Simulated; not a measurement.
Ag⁺ ··· CS2

The pair of Ag⁺ (SMILES [Ag+], atom 1) and CS2 (SMILES S=C=S, atoms 2–4), both closed shells, in one local arrangement (a lower one may exist), relaxed at PBE0-D4/def2-TZVP:

```
4
angstrom
Ag -0.0501 -0.1576 -2.3536
S 0.3728 1.2086 1.7412
C 0.0298 0.0952 0.7658
S -0.3525 -1.1462 -0.1534
```

Program: an electronic-structure code. Basis: def2-TZVPPD, with def2-QZVPPD for the basis limit. Cores are frozen in the correlated methods. Filled d shells of the heavier atoms are correlated. Core potentials replace the inner electrons of the atoms past krypton. B3LYP uses VWN-RPA correlation. Extrapolation: Hartree–Fock as exp(−7.88 √X), correlation as X^−2.97. Interaction energies count from these two fragments, frozen as in the pair, with the counterpoise correction; negative means bound.

Problem. What is the interaction energy by CCSD(T) at an estimated basis limit (MP2 extrapolated from triple and quadruple zeta, plus CCSD(T) − MP2 in triple zeta)? (Judge from chemistry; the value comes from the calculation.)

Solution. By the calculation: -132.1 kJ/mol. Hartree–Fock alone gives -63.7 kJ/mol at the basis limit. It counts from the two fragments frozen as in the pair.

The same quantity by other methods in triple zeta, and each one's difference from that estimate:
| method | E_int (kJ/mol) | difference |
| --- | --- | --- |
| PBE-D4 | -161.2 | -29.1 |
| revPBE-D4 | -148.0 | -16.0 |
| BLYP-D4 | -158.9 | -26.8 |
| r2SCAN-D4 | -153.4 | -21.3 |
| B97M-V | -141.2 | -9.1 |
| PBE0-D4 | -139.3 | -7.2 |
| B3LYP-D4 | -142.7 | -10.7 |
| HSE06-D4 | -139.2 | -7.2 |
| wB97X-V | -125.8 | 6.2 |
| wB97M-V | -126.6 | 5.4 |
| B2PLYP | -126.2 | 5.9 |
| HF | -61.5 | 70.6 |
| MP2 | -124.3 | 7.8 |
| CCSD | -106.4 | 25.7 |
| CCSD(T) | -112.5 | 19.6 |
Differences are method less estimate.

Problem. Which atoms make the shortest contact between the fragments?

Solution. Ag1 and S4, 2.43 Å apart.

Energy to bend the free fragments (PBE0-D4 minima) into their shapes in the pair, CCSD(T)/def2-TZVPPD: CS2 6.3 kJ/mol. This must be added to the interaction energy to get the binding energy from relaxed fragments.

Basis-set superposition shift (counterpoise-corrected less uncorrected): CCSD(T) 8.0; MP2 7.6; HF 0.3; PBE0-D4 0.3; wB97M-V 0.4 kJ/mol.

No T1 diagnostic of these runs exceeds 0.021.

For scale, one of the runs: CCSD(T)/def2-TZVPPD, 195 basis functions, launched by `dft run in.yaml --threads 4 --pin off --events-out ev --progress --plain --max-ram 9574MiB`. Time: 43 s of wall clock on 4 CPU threads of an Arm Neoverse N1; the host was shared. Peak host memory: 1.7 GiB.
